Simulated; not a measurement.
Two members of one family (Series (MeBeX)2), computed with an electronic-structure code in the gas phase. The two geometries come from different levels. Binding counts from free atoms in the multiplicity of their measured ground term, without zero-point energy. A dash marks a value that wasn't run or was left out as unsound. The structures are stationary points that may keep the symmetry of their start.

First: (MeBe-mu-F)2 (singlet, charge 0, r2SCAN-D4/def2-SVP geometry).

```xyz
12

Be    0.665    0.273   -0.888
C     1.684    0.667   -2.164
F    -0.520   -0.765   -0.641
Be   -0.700   -0.264    0.863
C    -1.686   -0.668    2.162
F     0.482    0.778    0.615
H     1.334    0.274   -3.134
H     2.703    0.264   -2.015
H     1.809    1.758   -2.282
H    -1.171   -1.342    2.873
H    -1.991    0.214    2.753
H    -2.609   -1.191    1.857
```

```
                 level  HOMO (eV)  LUMO (eV)  gap (eV)  vertical IE (eV)  binding per atom (eV)
 LDA (SPW92)/def2-TZVP      -7.12      -0.94      6.18                 –                   4.48
       PBE-D4/def2-SVP      -6.96      -0.52      6.44                 –                   4.08
   r2SCAN-D4/def2-TZVP      -7.27      -0.27      7.00              9.97                   4.01
     PBE0-D4/def2-TZVP      -8.38      -0.22      8.16             10.34                   3.98
CAM-B3LYP-D4/def2-TZVP      -9.83       0.32     10.15                 –                   4.02
```

Second: (MeBe-mu-H)2 (singlet, charge 0, PBE-D4/def2-TZVP geometry).

```xyz
12

Be    0.7936   -0.4438    0.4358
C     2.1187   -1.1648    1.1952
H    -0.5256    0.0146    0.9521
Be   -0.7829    0.4519   -0.4480
C    -2.1168    1.1651   -1.1978
H     0.5365   -0.0061   -0.9629
H     2.8158   -1.6545    0.4976
H     1.8208   -1.9130    1.9477
H     2.7067   -0.4066    1.7441
H    -2.8012    0.3843   -1.5793
H    -1.8471    1.7840   -2.0677
H    -2.7185    1.7889   -0.5168
```

**Question.** Estimate how these quantities change from the first to the second (second minus first).

**Answer.** 
```json
{"level": "LDA (SPW92)/def2-TZVP", "Δ HOMO (eV)": "0.22", "Δ LUMO (eV)": "-1.95", "Δ gap (eV)": "-2.18", "Δ vertical IE (eV)": "–", "Δ binding per atom (eV)": "-0.68"}
{"level": "PBE-D4/def2-SVP", "Δ HOMO (eV)": "0.25", "Δ LUMO (eV)": "-2.07", "Δ gap (eV)": "-2.31", "Δ vertical IE (eV)": "–", "Δ binding per atom (eV)": "-0.62"}
{"level": "r2SCAN-D4/def2-TZVP", "Δ HOMO (eV)": "0.23", "Δ LUMO (eV)": "-1.98", "Δ gap (eV)": "-2.21", "Δ vertical IE (eV)": "-0.20", "Δ binding per atom (eV)": "-0.57"}
{"level": "PBE0-D4/def2-TZVP", "Δ HOMO (eV)": "0.25", "Δ LUMO (eV)": "-1.58", "Δ gap (eV)": "-1.84", "Δ vertical IE (eV)": "-0.23", "Δ binding per atom (eV)": "-0.55"}
{"level": "CAM-B3LYP-D4/def2-TZVP", "Δ HOMO (eV)": "0.27", "Δ LUMO (eV)": "-1.15", "Δ gap (eV)": "-1.42", "Δ vertical IE (eV)": "–", "Δ binding per atom (eV)": "-0.57"}
```

Run times: 20 timed runs behind this (inputs of 12 atoms) took 0.96 to 13 s of wall time each (median 3.6 s), on 2 to 4 threads of Arm Neoverse V1. Of these: PBE-D4/def2-SVP single point (2 runs), 0.96 to 1 s each on 2 to 4 threads; CAM-B3LYP-D4/def2-TZVP single point (2 runs), 2.1 to 3 s each on 2 to 4 threads; PBE0-D4/def2-TZVP single point (6 runs), 1.8 to 12 s each on 2 to 4 threads; PBE-D4/def2-TZVP relaxation, 6 s on 2 threads; r2SCAN-D4/def2-TZVP single point (6 runs), 3.1 to 13 s each on 2 to 4 threads; r2SCAN-D4/def2-SVP relaxation, 12 s on 4 threads. Launch command of the longest: `dft run in.yaml --threads 2 --pin off --events-out ev --progress --plain --max-ram 4352MiB`. The times give a sense of scale, and aren't a controlled comparison. The hosts were shared, so the times are rough. The program was a development build.
